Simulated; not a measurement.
Results of a calculation; reference values are marked as such.
S VI, configuration [Ne] 3s1.

Code: a radial shooting solver on a logarithmic mesh with Libxc functionals. Model: scalar-relativistic Kohn-Sham, PBE, spin-polarised, spherical densities, finite nucleus; open shells are filled with parallel spins first; Fermi nuclear charge, rms radius 3.2611 fm.

Energy parts (eV):
total: -10671.132
kinetic: 10715.949
electron-nucleus: -24543.026
Hartree: 3794.471
exchange-correlation: -638.527

Orbitals (lengths in bohr, moments of r in powers of bohr; r(90%) holds 90 % of the orbital's charge):
[
 {"orbital": "1s up", "occ.": "1", "eigenvalue (eV)": "-2489.717", "r(90%)": "0.173"},
 {"orbital": "1s down", "occ.": "1", "eigenvalue (eV)": "-2489.430", "r(90%)": "0.173"},
 {"orbital": "2s up", "occ.": "1", "eigenvalue (eV)": "-291.5623", "r(90%)": "0.745"},
 {"orbital": "2s down", "occ.": "1", "eigenvalue (eV)": "-291.0696", "r(90%)": "0.744"},
 {"orbital": "2p up", "occ.": "3", "eigenvalue (eV)": "-236.7213", "r(90%)": "0.729"},
 {"orbital": "2p down", "occ.": "3", "eigenvalue (eV)": "-236.2503", "r(90%)": "0.727"},
 {"orbital": "3s up", "occ.": "1", "eigenvalue (eV)": "-81.8595", "r(90%)": "2.07"},
 {"orbital": "3s down", "occ.": "0", "eigenvalue (eV)": "-78.3039", "r(90%)": "2.05"},
 {"orbital": "3p up", "occ.": "0", "eigenvalue (eV)": "-68.8569", "r(90%)": "2.22"},
 {"orbital": "3d up", "occ.": "0", "eigenvalue (eV)": "-51.1071", "r(90%)": "2.46"},
 {"orbital": "4s up", "occ.": "0", "eigenvalue (eV)": "-37.0463", "r(90%)": "4.08"}
]

The highest occupied level is 3s up at -81.859 eV. The density falls to 0.001 e/bohr^3 at r = 2.53 bohr. Spin moment in Bohr magnetons: 1. The spin density at the nucleus is 15.79 e/bohr^3 (1s 0.20, 2s -0.12, 3s 15.71). Summed over all electrons, <r^2> = 4.257 bohr^2, which gives a Langevin (diamagnetic) susceptibility term of -3.37 x 10^-6 cm^3/mol.

Timing: the run behind this needed 1.3 s on one thread (processor not recorded).
